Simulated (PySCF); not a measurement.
Intended: BBr2, charge +1, singlet, geometry from GFN2-xTB (a state made from the parent by changing its charge), HF/6-31G, IEF-PCM(water) in PySCF.

Input for PySCF:
```python
from pyscf import gto, scf, solvent

mol = gto.M(
    atom='''
Br   -0.000000   -0.000000   -1.740854
B     0.000000    0.000000    0.000000
Br    0.000000    0.000000    1.740854
''',
    basis='6-31g',
    charge=1,
    spin=0,
    verbose=4,
)

mf = scf.RHF(mol)
mf = mf.PCM()
mf.with_solvent.method = 'IEF-PCM'
mf.with_solvent.eps = 'water'
mf.kernel()
```

The log (banner, timings and long lists left out):

```
[INPUT]  2 B      0.000000000000   0.000000000000   0.000000000000 AA    0.000000000000   0.000000000000   0.000000000000 Bohr   0.0
[INPUT]  3 Br     0.000000000000   0.000000000000   1.740854000000 AA    0.000000000000   0.000000000000   3.289737282854 Bohr   0.0

nuclear repulsion = 292.576554674028
number of shells = 27
number of NR pGTOs = 202
number of NR cGTOs = 63
basis = 6-31g
ecp = {}

******** <class 'pyscf.solvent._attach_solvent.PCMRHF'> ********
method = PCMRHF
initial guess = minao
damping factor = 0
level_shift factor = 0
DIIS = <class 'pyscf.scf.diis.CDIIS'>
diis_start_cycle = 1
diis_space = 8
diis_damp = 0
SCF conv_tol = 1e-09
SCF conv_tol_grad = None
SCF max_cycles = 50
direct_scf = True
direct_scf_tol = 1e-13
******** <class 'pyscf.solvent.pcm.PCM'> (In testing) ********

WARN: PCM is an experimental feature. It is still in testing.
Features and APIs may be changed in the future.

lebedev_order = 29 (302 grids per sphere)
eps = water
frozen = False
Set gradient conv threshold to 3.16228e-05
Initial guess from minao.
Traceback (most recent call last):
  File "input.py", line 19, in <module>
  File "<string>", line 2, in kernel
  File "site-packages/pyscf/scf/hf.py", line 2099, in scf
  File "site-packages/pyscf/scf/hf.py", line 132, in kernel
  File "site-packages/pyscf/solvent/_attach_solvent.py", line 88, in get_veff
  File "site-packages/pyscf/solvent/ddcosmo.py", line 764, in kernel
  File "site-packages/pyscf/solvent/pcm.py", line 470, in _get_vind
  File "site-packages/pyscf/solvent/pcm.py", line 433, in build
TypeError: unsupported operand type(s) for -: 'str' and 'float'
```

### Question
What went wrong, and how is it mended?

### Answer
Eps was given the solvent's name. The program stops before any SCF cycle: `TypeError: unsupported operand type(s) for -: 'str' and 'float'`. Mend: 78.3553.
```diff
 mf.with_solvent.method = 'IEF-PCM'
-mf.with_solvent.eps = 'water'
+mf.with_solvent.eps = 78.3553
 mf.kernel()
```
The mended run converges to -5168.57773 Eh.
